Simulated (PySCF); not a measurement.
I₂Pb, triplet, at the geometry of the source list (the spin is typed, not shown lowest) (core potentials on I, Pb). Base run: PySCF with B3LYP/def2-SV(P).

Here is a job for PySCF.
```python
from pyscf import gto, scf, dft

mol = gto.Mole()
mol.atom = '''
    Pb   -0.000000    0.000000    1.140200
    I     1.061700   -1.857600   -0.570100
    I    -1.061700    1.857600   -0.570100
'''
mol.basis = 'def2-sv(p)'
mol.ecp = {'I': 'def2-sv(p)', 'Pb': 'def2-sv(p)'}
mol.charge = 0
mol.spin = 2
mol.verbose = 4
mol.build()

mf = dft.UKS(mol)
mf.xc = 'b3lyp'
mf.kernel()
```

The base run was repeated with changes; each row names its change, and settings that it needs were set with it.

| change | ΔE vs base (kcal/mol) | <S^2> | SCF cycles | dipole (D) | outcome |
|---|---|---|---|---|---|
| base | 0.000 | 2.005 | 13 | 1.06 | converged |
| charge = -1; multiplicity = 2 | -92.2 | 0.752 | 12 | - | converged |
| charge = -1; multiplicity = 2; reference = restricted open-shell | ___ | 0.750 | 11 | - | converged |
| reference = restricted open-shell | ___ | 2.000 | 12 | ___ | converged |
| charge = 0; multiplicity = 7 | 252.3 | 12.004 | 15 | 5.58 | converged |
| charge = 2; multiplicity = 3 | 479.5 | 2.022 | 14 | - | converged |
| charge = 1; multiplicity = 4 | - | - | 11 | - | not converged |
| charge = 1; multiplicity = 4; reference = restricted open-shell | 220.7 | 3.750 | 13 | - | converged |
| charge = 0; multiplicity = 1 | -60.19 | 0.000 | 12 | 3.20 | converged |
| charge = 0; multiplicity = 7; reference = restricted open-shell | ___ | 12.000 | 15 | ___ | converged |
| charge = 1; multiplicity = 2 | 146.3 | 0.757 | 13 | - | converged |
| charge = 0; multiplicity = 5 | 110.7 | 6.005 | 15 | 2.14 | converged |

Some entries are withheld; supply them.


- charge = -1; multiplicity = 2; reference = restricted open-shell, ΔE vs base (kcal/mol): -91.9
- reference = restricted open-shell, ΔE vs base (kcal/mol): 0.67
- reference = restricted open-shell, dipole (D): 1.07
- charge = 0; multiplicity = 7; reference = restricted open-shell, ΔE vs base (kcal/mol): 253.3
- charge = 0; multiplicity = 7; reference = restricted open-shell, dipole (D): 5.59

Open shells are given as the SCF converged; they aren't shown to be the lowest states, and a large step between rows can be another state.

All states are at the same geometry, so the differences are vertical. Another spin state of an ion may lie lower. Anions depend strongly on diffuse functions, and one that lies above the neutral species isn't bound at this level. A row whose <S^2> is well above S(S+1) is a mixture of spin states.
